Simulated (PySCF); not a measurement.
Several orderings of computed values.

Each SMILES stands for a single optimised conformer of the isolated species, non-relativistic unless stated; the electronic structure was computed with PySCF and density fitting.

The conformers computed, where there is a choice (atom-mapped SMILES and torsion angles):
- `[CH:1]#[C:2][SiH2:3]/[C:4](=[CH:5]/[C:6]#[N:7])[C:8](=[CH2:9])[CH3:10]`: C2–Si3–C4–C5 98°, Si3–C4–C8–C9 -132°
- `[CH2:1]=[C:2]1[CH:3]=[C:4]([CH3:5])[C:6]([SiH2:7][C:8]#[N:9])=[CH:10]1`: C4–C6–Si7–C8 55°
- `[CH2:1]=[C:2]([C:3]#[C:4][CH3:5])/[CH:6]=[CH:7]\[SiH2:8][C:9]#[N:10]`: C1–C2–C6–C7 172°, C6–C7–Si8–C9 70°
- `[CH:1]#[C:2][SiH2:3][O:4][CH2:5][S:6]([CH3:7])(=[O:8])=[O:9]`: C2–Si3–O4–C5 85°, Si3–O4–C5–S6 -39°, O4–C5–S6–C7 -69°
- `[CH2:1]=[C:2]([C:3]#[C:4][CH3:5])/[CH:6]=[CH:7]/[SiH2:8][C:9]#[N:10]`: C1–C2–C6–C7 177°, C6–C7–Si8–C9 -1°
- `[O:1]=[C:2]([SiH3:3])[C:4]#[C:5][Si@H:6]([SiH3:7])[PH2:8]`: H–P8–Si6–C5 164°, H–P8–Si6–C5 71°
- `[H]/[N:4]=[C:3](\[C:2]#[CH:1])[C:5](=[CH2:6])[O:7][SiH2:8][O:9][CH3:10]`: C2–C3–C5–C6 -1°, C3–C5–O7–Si8 0°, C5–O7–Si8–O9 180°, O7–Si8–O9–C10 180°
- `[CH3:1][CH2:2][Si@@H:3]1[C:4](=[O:5])[CH:6]=[C:7]1[NH:8][CH:9]=[O:10]`: C1–C2–Si3–C4 39°, C6–C7–N8–C9 179°, C7–N8–C9–O10 0°
- `[N:1]#[C:2][C:3]1(/[CH:4]=[CH:5]\[SiH3:6])[CH:7]=[CH:8][CH:9]=[CH:10]1`: C2–C3–C4–C5 -160°

The conformers of `CC(=O)O[C@@H]1CO[SiH2]S1` aren't listed.

(1) Rank by HOMO–LUMO gap, highest first (PBE0/pcSseg-1 at GFN2-xTB geometries).
A. `C(=C/[SiH2]C#N)/C(C#CC)=C`
B. `CC(=O)O[C@@H]1CO[SiH2]S1`
C. `C=C1C=C(C)C([SiH2]C#N)=C1`
D. `C#C[SiH2]/C(=C/C#N)C(=C)C`

(2) By how much do the two ends of that ranking differ?

(3) Rank by smallest rotational constant, lowest first (GFN2-xTB).
A. `[H]/N=C(\C#C)C(=C)O[SiH2]OC`
B. `C(=C\C(C#CC)=C)/[SiH2]C#N`
C. `C#C[SiH2]/C(=C/C#N)C(=C)C`
D. `C#C[SiH2]OCS(C)(=O)=O`
E. `C(C(=O)[SiH3])#C[Si@@H](P)[SiH3]`

(4) Give the two extremes of that set in cm⁻¹.

(5) Rank by dipole moment, lowest first (PBE0/pcSseg-1 at GFN2-xTB geometries).
A. `CC[Si@@H]1C(=O)C=C1NC=O`
B. `C=C1C=C(C)C([SiH2]C#N)=C1`
C. `C=C(C#CC)/C=C\[SiH2]C#N`
D. `[SiH2](/C(C(C)=C)=C/C#N)C#C`
E. `[H]/N=C(\C#C)C(=C)O[SiH2]OC`

(6) By how much do the two ends of that ranking differ?

(7) Rank by HOMO energy, lowest first (PBE0/pcSseg-1 at GFN2-xTB geometries).
A. `C#C[SiH2]OCS(C)(=O)=O`
B. `C=C1C=C(C)C([SiH2]C#N)=C1`
C. `N#CC1(/C=C\[SiH3])C=CC=C1`
D. `O=C([SiH3])C#C[Si@H]([SiH3])P`

(8) By how much do the two ends of that ranking differ?

Answers

(1) B (7.16 eV), D (5.30 eV), A (5.06 eV), C (4.36 eV).

(2) By 2.80 eV, between `CC(=O)O[C@@H]1CO[SiH2]S1` and `C=C1C=C(C)C([SiH2]C#N)=C1`.

(3) E (0.339 GHz), B (0.397 GHz), A (0.494 GHz), C (0.626 GHz), D (0.812 GHz).

(4) `O=C([SiH3])C#C[Si@H]([SiH3])P`: 0.0113 cm⁻¹; `C#C[SiH2]OCS(C)(=O)=O`: 0.0271 cm⁻¹.

(5) C (3.38 D), E (3.61 D), D (4.07 D), B (4.43 D), A (5.43 D).

(6) By 2.05 D, between `CC[Si@@H]1C(=O)C=C1NC=O` and `C=C(C#CC)/C=C\[SiH2]C#N`.

(7) A (-8.06 eV), D (-7.32 eV), C (-7.11 eV), B (-6.69 eV).

(8) By 1.37 eV, between `C=C1C=C(C)C([SiH2]C#N)=C1` and `C#C[SiH2]OCS(C)(=O)=O`.

Timing: 10 timed runs behind this (PBE0/pcSseg-1 NMR shielding; inputs of 17 to 19 atoms) needed 39 s to 1.8 min of wall time each (median 86 s), on one thread of various Arm Neoverse processors. The hosts were shared, so the times are rough.
